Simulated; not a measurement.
Reaction (substitution at a C–C bond): `C/C=C(\C)I` + `[CH3][Al]([SH])[Cl]` → `C[S][Al]([CH3])[Cl]` + `C=C(C)I`

Gas-phase electronic energies from the program, PBE0-D4/def2-TZVP geometries. CBS: MP2 limit from def2 TZ/QZ plus the TZ coupled-cluster correction, frozen cores. Functionals use def2-TZVPP. def2 core potentials past Kr. For I outer-core shells are correlated without core-valence functions, which leaves a few kJ/mol of doubt a bond. One conformer a species, not always the lowest.

```json
{"level": "PBE0-D4", "ΔE (kJ/mol)": "25.8", "difference from CCSD(T)/CBS": "1.1"}
{"level": "ωB97X-V", "ΔE (kJ/mol)": "25.0", "difference from CCSD(T)/CBS": "0.3"}
{"level": "ωB97M-V", "ΔE (kJ/mol)": "24.9", "difference from CCSD(T)/CBS": "0.2"}
{"level": "B2PLYP", "ΔE (kJ/mol)": "24.7", "difference from CCSD(T)/CBS": "0.0"}
{"level": "PBE", "ΔE (kJ/mol)": "23.9", "difference from CCSD(T)/CBS": "-0.8"}
{"level": "MP2/def2-TZVPP", "ΔE (kJ/mol)": "27.7", "difference from CCSD(T)/CBS": "3.0"}
{"level": "CCSD/def2-TZVPP", "ΔE (kJ/mol)": "28.1", "difference from CCSD(T)/CBS": "3.4"}
{"level": "CCSD(T)/def2-TZVPP", "ΔE (kJ/mol)": "27.3", "difference from CCSD(T)/CBS": "2.6"}
{"level": "HF/def2-QZVPP", "ΔE (kJ/mol)": "24.5", "difference from CCSD(T)/CBS": "-0.2"}
{"level": "MP2/CBS(def2)", "ΔE (kJ/mol)": "25.2", "difference from CCSD(T)/CBS": "0.5"}
{"level": "CCSD(T)/CBS", "ΔE (kJ/mol)": "24.7", "difference from CCSD(T)/CBS": "0"}
```

Largest T1 diagnostic among the species: 0.010.

CCSD(T)/CBS has its own doubt, a few kJ/mol and more with outer-core shells, so smaller differences from it don't rank the levels.

Wall times of runs on species here (8 to 12 atoms): PBE0-D4/def2-TZVPP single point (4 runs), 2.2 to 4.2 s each; B97M-V/def2-TZVPP single point (3 runs), 4.8 to 8.5 s each; PBE0-D4/def2-TZVP relaxation (4 runs), 18 to 56 s each; PBE0-D4/def2-TZVP vibrational analysis (3 runs), 1.8 to 3.1 min each. They ran on 2 to 4 threads of Arm Neoverse V1 or virtual AMD Turin (where recorded). Some hosts were shared, and the program was a development build.
